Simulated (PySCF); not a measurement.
## Electric field gradients of SMILES [BH2-](C)[SbH3+], CH$_{8}$BSb

Structure with atom numbers: `[CH3:1][BH2-:2][SbH3+:3]`; H(Xn) means a hydrogen on atom n.

[PySCF integrals, density fitting: field gradients with picture change; PBE0/pcJ-1 (dyall-v2z on Sb), 2c X2C, spin–orbit coupling included (SNSO), no solvent, Gaussian nuclear model, structure from PBE0-D3(BJ)/def2-SVP]

Quadrupole moments (barn): 121Sb -0.543, 11B 0.04059.

Q: Give Vzz, the asymmetry η and eQq/h.

A: 
```csv
nucleus,atoms,Vzz (au),η,eQq/h (MHz)
121Sb,Sb3,-3.505,0.01,447.2
11B,B2,0.356,0.08,3.40
```

Q: Where would the pure NQR of 121Sb at Sb3 lie?

A: I = 5/2 and η near 0: ν(±1/2 ↔ ±3/2) = 3/20 |eQq/h| = 67 MHz and ν(±3/2 ↔ ±5/2) = 134 MHz, for the free molecule; solids mostly lie some per cent lower.

Q: What do the heavy atoms' gradients become without picture change, and without relativity?

A: 
```csv
atoms,with picture change,without,non-relativistic
Sb3,-3.505,-3.808,-3.314
```

Vzz in au. Without picture change the untransformed operator acts on decoupled orbitals, whose amplitude near the nucleus is too large.

Cost: of two timed runs behind this (PBE0/pcJ-1 Sb:dyall-v2z NMR shielding; inputs of 11 atoms), the shorter took 35 s of wall time and the longer 1.7 min, on one thread of Intel Xeon 6975P-C. The hosts were shared, so the times are rough.
